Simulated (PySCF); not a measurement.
A GIAO shielding run with PySCF 2.14 (density fitting, non-relativistic, gas phase) on SMILES CC(=O)[C@@H]1C[C@H]1OC[SiH3], C6H12O2Si:

```
$ OMP_NUM_THREADS=1 python probes_run.py task.json out

{"job": {"kind": "nmr", "xc": "PBE0", "basis": "pcSseg-1"}, "charge": 0, "multiplicity": 1}
C     -2.964399     1.314044     0.055978
C     -2.279587     0.041424     0.496418
O     -2.619984    -0.579817     1.478171
C     -1.145621    -0.375635    -0.351503
C     -0.779569    -1.845865    -0.418193
C      0.087617    -0.938446     0.362775
O      1.338144    -0.624696    -0.126968
C      1.895205     0.553559     0.438934
Si     3.548934     0.807730    -0.475101
H     -3.431602     1.152443    -0.913658
H     -3.723384     1.599449     0.779040
H     -2.235308     2.114736    -0.048554
H     -0.956257     0.216026    -1.237167
H     -1.412656    -2.526476     0.129863
H     -0.403982    -2.214215    -1.359191
H      0.018212    -0.970750     1.449547
H      1.208958     1.399524     0.301364
H      2.023262     0.420823     1.521264
H      3.252526     0.997711    -1.894306
H      4.381737    -0.373291    -0.269440
H      4.188834     2.003369     0.080255
```

Hardware: 1 thread of an Arm Neoverse V1, shared host. The job also computes population analyses, field gradients, ring-centre shieldings.

(1) How large is the calculation?

(2) How long does it take, and how much memory does it need?

Results:

(1) 78 electrons, 220 basis functions and 1161 auxiliary functions.

(2) 67 s of wall time, with 14 SCF cycles and 5 response iterations; peak memory 0.98 GiB. Times on a shared host scatter by some tens of per cent.
